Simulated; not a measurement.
Trial structure: Sn2Br2, start arrangement: linear.

```xyz
4

Sn     0.0000     0.0000    -1.3900
Sn     0.0000     0.0000     1.3900
Br     0.0000     0.0000    -3.9800
Br     0.0000     0.0000     3.9800
```
Charge 0, spin multiplicity 1.

Calculation: PBE0-D3(BJ)/def2-TZVP with def2 ECPs, restricted.

After 5 energy evaluations the energy has fallen by 3.33 kcal/mol and the network of the start is kept, and the end is a linear chain Br–Sn–Sn–Br. The end point (D∞h): saddle of order 1 or more (61i, 35i, 22i cm⁻¹; values under 40i may be noise). The lowest imaginary mode moves mainly Sn1, Sn2, Br3, Br4. The symmetry of the start probably held the run here.
Followed downhill from there, the structure relaxes by a further 15.1 kcal/mol and now the bonds are those of the previous point: a trans-bent chain Br–Sn–Sn–Br (now against before: Sn–Sn 2.70 against 3.03 Å; sorted bond angles differing by up to 60°). The end point (C2h): first-order saddle, 41i cm⁻¹. The lowest imaginary mode moves mainly Br4, Br3, Sn2, Sn1.
Pushed off the saddle, the structure relaxes by a further 38.0 kcal/mol and now the atoms rearrange to a network that is three-dimensional, 5 bonds (2 Br with 2 neighbours, 2 Sn with 3 neighbours). Newly counted as bonds: Sn1–Br4 (4.51 → 2.76 Å), Sn2–Br3 (4.51 → 2.76 Å). The end point (C2v): minimum.

Final geometry:
```xyz
4

Sn     1.3589    -0.7090    -0.4378
Sn    -1.3589    -0.7090     0.4378
Br    -0.5572     0.8071    -1.7294
Br     0.5572     0.8071     1.7294
```

Spin–orbit coupling is left out, which matters for heavy atoms. At the first point: This linear structure has bending modes that are not degenerate, as happens for one component of a Π or Δ state; one real determinant describes such a state only in part, and the triplet of the same configuration is expected lower. At the first point: The multiplicity was held at 1; other spin states were not compared, and one may lie lower. Bonds are judged by distance (1.2 times the sum of covalent radii, 1.32 for bridging hydrogen, 1.5 where pieces are held stiffly; atoms across a flat four-ring of two O, N, S or halogen bridges, and doubly bridged s-block atoms, are not joined).
